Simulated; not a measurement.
GeC₅. Total charge 0; singlet. Geometry PBE-D4/def2-SVP; atoms count from 1.

```xyz
6

Ge    1.452    1.121   -0.901
C    -0.408    1.188   -0.188
C    -1.391    0.543    0.388
C     0.167   -1.488    0.372
C     1.040   -0.700   -0.203
C    -0.860   -0.664    0.533
```

The restricted singlet is unstable towards broken spin symmetry in Hartree–Fock (as tested in another run); at PBE0-D4/def2-TZVP this wasn't settled. Another isomer (singlet) lies 0.63 eV lower at PBE0-D4/def2-TZVP; other spin states weren't run for this one.

(1) Estimate the Mulliken populations from the PBE0/def2-TZVP orbitals of the program.

(2) And the Mayer bond orders between heavy atoms (over 0.3)?

Answers

(1) 
```tsv
atom	charge (e)
Ge1	0.22
C2	-0.08
C3	-0.07
C4	-0.07
C5	-0.08
C6	0.06
```
Mulliken values depend strongly on the basis.

(2) Ge1–C2 1.04 (1.99 Å); Ge1–C5 1.04 (1.99 Å); C2–C3 1.99 (1.31 Å); C3–C6 1.59 (1.33 Å); C4–C5 1.99 (1.31 Å); C4–C6 1.59 (1.33 Å).
